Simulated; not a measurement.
Results of a calculation; reference values are marked as such.
Bk2+, 95 electrons, occupied as [Hg] 5f9 6p5 7s1 (not the ground configuration). Code: a radial shooting solver on a logarithmic mesh with Libxc functionals. Model: scalar-relativistic Kohn-Sham, RPBE, spin-unpolarised, spherical densities, point nucleus.

Unscreened Slater integrals over Kohn-Sham orbitals (cm^-1). Empty in this configuration: 6d.

integral,value
"F0(7s,7s)",60561
"F0(7s,5f)",76053
"G3(7s,5f)",4987.9
"F0(7s,6p)",73311
"G1(7s,6p)",8184.6
"F0(7s,6s)",75297
"G0(7s,6s)",3314.2
"F0(7s,6d)",66622
"G2(7s,6d)",25687
"F0(5f,5f)",168220
"F2(5f,5f)",82709
"F4(5f,5f)",53693
"F6(5f,5f)",39307
"F0(5f,6p)",134940
"F2(5f,6p)",59893
"G2(5f,6p)",40133
"G4(5f,6p)",29452
"F0(5f,6s)",156070
"G3(5f,6s)",49479
"F0(5f,6d)",96184
"F2(5f,6d)",31018
"F4(5f,6d)",16401
"G1(5f,6d)",17894
"G3(5f,6d)",13348
"G5(5f,6d)",10031
"F0(6p,6p)",120080
"F2(6p,6p)",65752
"F0(6p,6s)",131710
"G1(6p,6s)",80935
"F0(6p,6d)",91400
"F2(6p,6d)",42628
"G1(6p,6d)",45783
"G3(6p,6d)",28672
"F0(6s,6s)",149390
"F0(6s,6d)",95357
"G2(6s,6d)",21325
"F0(6d,6d)",77692
"F2(6d,6d)",41123
"F4(6d,6d)",27284

Derived for the open shells (J is the average intra-shell exchange parameter used in DFT+U). 5f: F4/F2 = 0.649, F6/F2 = 0.475, J = (286 F2 + 195 F4 + 250 F6)/6435 = 6830 cm^-1. 6p: J = F2/5 = 13150 cm^-1.

The run behind this took 0.23 s (wall time) on one thread (processor not recorded).
